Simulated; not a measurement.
Reactions of `OB([SiH3])CF`.

Isolated molecules relaxed with PBE0-D4/def2-TZVP; ΔE leaves out vibrations. CCSD(T)/CBS adds triple-zeta CCSD(T) − MP2 to the extrapolated MP2 energy (def2 sets, frozen cores). This one scheme is used for every species, atoms too. DFT in def2-TZVPP. No spin–orbit coupling; open shells (•) take unrestricted orbitals. Spin–orbit coupling would lower the free atoms: a little for B, C, F, O, Si. Elements past krypton have def2 core potentials. Bonds to Sn are less sure, by a few kJ/mol each and by 10 to 20 or more in all where they break to atoms, as the def2 sets lack core-valence functions. One conformer a species, not always the lowest.

| reaction | CCSD(T)/CBS(def2) (eV) |
| --- | --- |
| `OB([SiH3])CF` + CH₃OH → `COCF` + `OB[SiH3]` | 0.35 |
| `OB([SiH3])CF` → B• + C• + F• + 6 H• + O• + Si• | 41.16 |
| `OB([SiH3])CF` + `C[O][SnH3]` → `[SiH3]C[O][SnH3]` + `OBCF` | -0.05 |
| `OB([SiH3])CF` + H₂ → `CB(O)[SiH3]` + H–F | ? |
| `OB([SiH3])CF` + `N[SiH3]` → `OB([SiH3])N[SiH3]` + `CF` | ? |
| `OB([SiH3])CF` + `FC(Cl)C(F)(F)F` → `OB([SiH3])C(F)Cl` + `FCC(F)(F)F` | -0.14 |
| `OB([SiH3])CF` + H₂O → `OB(O)CF` + SiH₄ | ? |
| `OB([SiH3])CF` + `BN` → `BN[SiH3]` + `OBCF` | -0.59 |
| `OB([SiH3])CF` + `CO[SiH](C)Cl` → `CO[SiH](C)[SiH3]` + `OB(Cl)CF` | 0.24 |
| `OB([SiH3])CF` + `CB1CN1` → `CB1CN1[SiH3]` + `OBCF` | -0.96 |

Fill in the missing values. (Best estimate.)

Computed: `OB([SiH3])CF` + H₂ → `CB(O)[SiH3]` + H–F: -1.30 eV; `OB([SiH3])CF` + `N[SiH3]` → `OB([SiH3])N[SiH3]` + `CF`: -1.23 eV; `OB([SiH3])CF` + H₂O → `OB(O)CF` + SiH₄: -1.41 eV.

Largest T1 diagnostic: 0.014, for `OB[SiH3]`.

Wall times of runs on species here (2 to 15 atoms): PBE0-D4/def2-TZVPP single point (26 runs), 0.05 to 6.5 s each on 2 to 4 threads, plus one NVIDIA H100 GPU for one of the runs; CCSD(T)/def2-TZVPP single point (26 runs), 0.1 s to 5.3 min each on 2 to 4 threads, plus one NVIDIA H100 GPU for one of the runs. They ran on various AMD EPYC, Arm Neoverse and Intel Xeon processors (where recorded). Some hosts and some GPUs were shared, and the program was a development build.
